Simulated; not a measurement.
The numbers below are computed, except where a source is named.
Problem. Numerical settings for the actinium ion Ac3+, [Rn]. Level of theory: scalar-relativistic Kohn-Sham, r2SCAN, spin-polarised, spherical densities, finite nucleus; meta-GGA in the generalised Kohn-Sham scheme; Fermi nuclear charge, rms radius 5.6697 fm (a radial shooting solver on a logarithmic mesh with Libxc functionals). The defaults (mesh step 0.008 in ln r, mesh end at 40 bohr or more with all orbitals vanishing there, Anderson mixing 0.5 over 9 steps, residual threshold near 1e-9 with the energy settled to 1e-9 hartree or 1e-11 of itself, here a cap of 57 iterations) give E = -25693.302 hartree and 6p at -41.723 eV in 11 iterations. Run on one thread of a shared host, so times are rough (Arm Neoverse N1): 0.33 s of CPU time, 0.33 s wall, 11 iterations on 2259 mesh points. One setting is changed at a time: mesh step in ln r 0.003; mesh step in ln r 0.08; mesh step in ln r 0.05; mesh end (bohr) 400; mesh end (bohr) 2; residual threshold 1e-13; residual threshold 0.01; mixing 1.5; linear mixing, mixing 0.05; linear mixing, mixing 0.8; mixing history 3; iteration cap 5. Which runs fail to converge, and which converge to a wrong energy?

Solution. Not converged within the cap: mesh step in ln r 0.08; linear mixing, mixing 0.05; iteration cap 5. Settled on a wrong energy, with an occupied level pushed above zero by the early mesh end: mesh end (bohr) 2 (+15.5 hartree). Apart from these: no run marked as converged misses the energy by more than 1 mhartree.
